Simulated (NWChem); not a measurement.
GaH4SCl; SMILES of its parts S.[Cl][GaH2]

```xyz
7

Ga     0.8499     0.2657     0.0328
H      1.3351     0.1507    -1.4491
H      1.6942     0.1080     1.3393
Cl    -0.9779     1.4595     0.2867
S     -0.4150    -2.0429     0.1601
H     -1.1322    -1.6754     1.2455
H     -1.3876    -1.6407    -0.6883
```
Atoms are numbered in this order, from 1.

Level: PBE0/def2-SVP (NWChem), optimised geometry, unscaled harmonic frequencies. 

| frequency (cm⁻¹) | IR intensity (km/mol) |
|---|---|
| 28 | 24.0 |
| 93 | 8.0 |
| 168 | 19.7 |
| 308 | 7.8 |
| 387 | 47.3 |
| 434 | 19.7 |
| 508 | 31.8 |
| 543 | 2.1 |
| 658 | 226.5 |
| 739 | 154.6 |
| 1177 | 1.5 |
| 1999 | 82.6 |
| 2002 | 230.8 |
| 2712 | 11.6 |
| 2732 | 10.3 |

```yaml
zero_point_energy: 20.7 kcal/mol
thermal correction to the enthalpy at 298.15 K (with zero-point energy): 25.5 kcal/mol
heat capacity Cv: 20.6 cal/(mol K)
entropy at 298.15 K and 1 atm (symmetry number 1): 85.1 cal/(mol K)
dipole_moment: 3.46 D
```

Rigid rotor and harmonic oscillator; modes under 100 cm⁻¹ make the entropy uncertain.
